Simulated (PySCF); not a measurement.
## What each rung costs, and what it gives

Saddle point of CH$_{5}$BF$_{2}$S, closed shell (CH₃BF₂ ([CH3][B]([F])[F]) + H₂S → BHSF₂ ([F][B]([F])[SH]) + CH₄; bonds formed: B1–S6, C2–H5; bonds broken: B1–C2, H5–S6), PBE0-D4/def2-TZVP structure:

| atom | x (Å) | y (Å) | z (Å) |
| --- | --- | --- | --- |
| B1 | -0.8001 | 0.1943 | -0.0279 |
| C2 | 0.7742 | 0.0352 | -0.7956 |
| F3 | -1.7210 | -0.3814 | -0.8239 |
| F4 | -0.9659 | 1.4802 | 0.3355 |
| H5 | 0.3301 | -0.5908 | 0.3974 |
| S6 | -0.6423 | -0.9952 | 1.6736 |
| H7 | 1.6171 | 0.5394 | -0.3232 |
| H8 | 1.0717 | -0.9285 | -1.2116 |
| H9 | 0.4298 | 0.6568 | -1.6276 |
| H10 | -0.0939 | -0.0101 | 2.4034 |

Barriers are electronic and count from the start structure reached by relaxing down the imaginary mode.

Computed with PySCF 2.14 with density fitting (its default auxiliary sets; JK sets also for MP2 and CCSD(T)) (basis: as named in each row); correlated methods freeze the cores. B3LYP uses VWN-RPA correlation. Extrapolation: Hartree–Fock as exp(−7.88 √X), correlation as X^−2.97.

Times are rough, for one single point on 4 threads of a shared host (Arm Neoverse V2).

The estimate by CCSD(T) at an estimated basis limit (MP2 extrapolated from triple and quadruple zeta, plus CCSD(T) − MP2 in triple zeta) is 1.790 eV.

```json
{"method": "HF", "basis": "STO-3G", "time (s)": "under 1", "barrier (eV)": "3.606", "method less estimate": "1.816"}
{"method": "B3LYP-D4", "basis": "6-31G", "time (s)": "3", "barrier (eV)": "1.858", "method less estimate": "0.068"}
{"method": "PBE0-D4", "basis": "def2-SVP", "time (s)": "5", "barrier (eV)": "1.450", "method less estimate": "-0.341"}
{"method": "PBE-D4", "basis": "def2-SVP", "time (s)": "6", "barrier (eV)": "1.243", "method less estimate": "-0.547"}
{"method": "MP2", "basis": "def2-QZVPP", "time (s)": "9", "barrier (eV)": "1.678", "method less estimate": "-0.112"}
{"method": "SPW92", "basis": "def2-TZVPP", "time (s)": "13", "barrier (eV)": "1.002", "method less estimate": "-0.788"}
{"method": "PBE0-D4", "basis": "def2-TZVPP", "time (s)": "17", "barrier (eV)": "1.539", "method less estimate": "-0.251"}
{"method": "B3LYP-D4", "basis": "def2-TZVPP", "time (s)": "17", "barrier (eV)": "1.806", "method less estimate": "0.016"}
{"method": "BHLYP-D4", "basis": "def2-TZVPP", "time (s)": "17", "barrier (eV)": "2.048", "method less estimate": "0.258"}
{"method": "PBE-D4", "basis": "def2-TZVPP", "time (s)": "18", "barrier (eV)": "1.355", "method less estimate": "-0.435"}
{"method": "r2SCAN-D4", "basis": "def2-TZVPP", "time (s)": "44", "barrier (eV)": "1.490", "method less estimate": "-0.300"}
{"method": "CCSD(T)", "basis": "def2-SVP", "time (s)": "49", "barrier (eV)": "1.916", "method less estimate": "0.126"}
{"method": "wB97M-V", "basis": "def2-TZVPP", "time (s)": "200", "barrier (eV)": "1.794", "method less estimate": "0.004"}
{"method": "CCSD(T)", "basis": "def2-TZVPP", "time (s)": "1200", "barrier (eV)": "1.849", "method less estimate": "0.059"}
```

All methods are single points on the PBE0-D4 structures.

The T1 diagnostic stays at or below 0.012.

Labels in which every atom is bracketed show which atoms are joined, not bond orders.
